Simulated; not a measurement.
`NC(=S)[SiH2][SiH3]` + `OC(O)O[SiH3]` → `NC(=S)[SiH2]O` + `OC([SiH3])O[SiH3]`  (redistribution)

Gas-phase electronic energies from the program, PBE0-D4/def2-TZVP geometries. CBS: MP2 limit from def2 TZ/QZ plus the TZ coupled-cluster correction, frozen cores. DFT in def2-TZVPP. B3LYP here is the variant with VWN-RPA as its local correlation; programs differ in this. Each species was taken in one conformer, which may not be the lowest.

`NC(=S)[SiH2][SiH3]`:

Cartesian coordinates in Å:
```
N 1.398 1.882 0.510
C 0.278 1.164 0.572
S -1.226 1.813 0.739
Si 0.341 -0.727 0.471
Si -1.309 -1.399 -1.039
H 1.349 2.889 0.565
H 2.299 1.447 0.406
H 1.710 -1.164 0.049
H 0.109 -1.250 1.842
H -1.042 -2.802 -1.465
H -1.253 -0.520 -2.235
H -2.653 -1.334 -0.416
```

`OC(O)O[SiH3]`:

Z-matrix (Å, degrees):
```
C
O 1 1.385
O 1 1.400 2 107.8
O 1 1.377 2 109.0 3 122.8
H 1 1.098 2 111.9 3 -120.1
H 2 0.962 1 107.4 3 28.2
Si 3 1.659 1 122.1 2 160.6
H 4 0.965 1 107.1 2 -41.2
H 7 1.486 3 110.5 1 47.4
H 7 1.481 3 104.7 1 166.4
H 7 1.484 3 112.0 1 -74.9
```

`NC(=S)[SiH2]O`:

```xyz
10

N     0.606    1.445    0.623
C     0.137    0.887   -0.490
S    -0.029    1.632   -1.946
Si   -0.401   -0.909   -0.469
O    -0.128   -1.397    1.091
H     0.898    2.411    0.622
H     0.671    0.906    1.473
H    -1.837   -1.000   -0.825
H     0.418   -1.682   -1.433
H    -0.335   -2.294    1.353
```

`OC([SiH3])O[SiH3]`:

Cartesian coordinates in Å:
```
O 0.395 1.414 0.623
C 0.523 0.253 -0.157
Si 1.846 -0.944 0.524
O -0.690 -0.459 -0.237
Si -2.100 0.273 -0.714
H 0.257 1.157 1.541
H 0.797 0.626 -1.152
H 1.857 -2.217 -0.239
H 1.498 -1.201 1.949
H 3.182 -0.298 0.453
H -3.009 -0.831 -1.099
H -1.835 1.167 -1.873
H -2.721 1.060 0.381
```

```tsv
level	ΔE (kJ/mol)	difference from CCSD(T)/CBS
PBE-D4	-72.6	19.1
r2SCAN-D4	-82.8	8.9
PBE0-D4	-72.6	19.1
B3LYP-D4	-91.9	-0.2
ωB97X-V	-83.5	8.2
ωB97M-V	-91.5	0.2
B2PLYP	-95.5	-3.8
PBE	-73.1	18.6
r2SCAN	-82.9	8.8
PBE0	-73.3	18.4
B3LYP	-92.9	-1.2
HF/def2-TZVPP	-92.6	-0.9
MP2/def2-TZVPP	-97.5	-5.8
SCS-MP2/def2-TZVPP	-98.8	-7.1
CCSD/def2-TZVPP	-89.0	2.7
CCSD(T)/def2-TZVPP	-87.2	4.5
HF/def2-QZVPP	-94.7	-3.0
MP2/def2-QZVPP	-100.8	-9.1
SCS-MP2/def2-QZVPP	-102.1	-10.4
HF/CBS(def2)	-95.0	-3.3
MP2/CBS(def2)	-102.0	-10.3
CCSD/CBS(def2)	-93.5	-1.8
CCSD(T)/CBS	-91.7	0
```

Largest T1 diagnostic among the species: 0.017.

CCSD(T)/CBS has its own doubt, a few kJ/mol and more with outer-core shells, so smaller differences from it don't rank the levels.

Wall times of runs on species here (10 to 13 atoms): PBE-D4/def2-TZVPP single point (4 runs), 1.4 to 3.6 s each; r2SCAN-D4/def2-TZVPP single point (4 runs), 2.3 to 7.5 s each; wB97X-V/def2-TZVPP single point (4 runs), 3.9 to 12 s each; wB97M-V/def2-TZVPP single point (4 runs), 5.5 to 17 s each; PBE0-D4/def2-TZVP relaxation (4 runs), 24 to 67 s each; PBE0-D4/def2-TZVP vibrational analysis, 3.4 min. They ran on 4 threads of Arm Neoverse V1 or Intel Xeon Platinum 8581C. The hosts were shared, and the program was a development build.
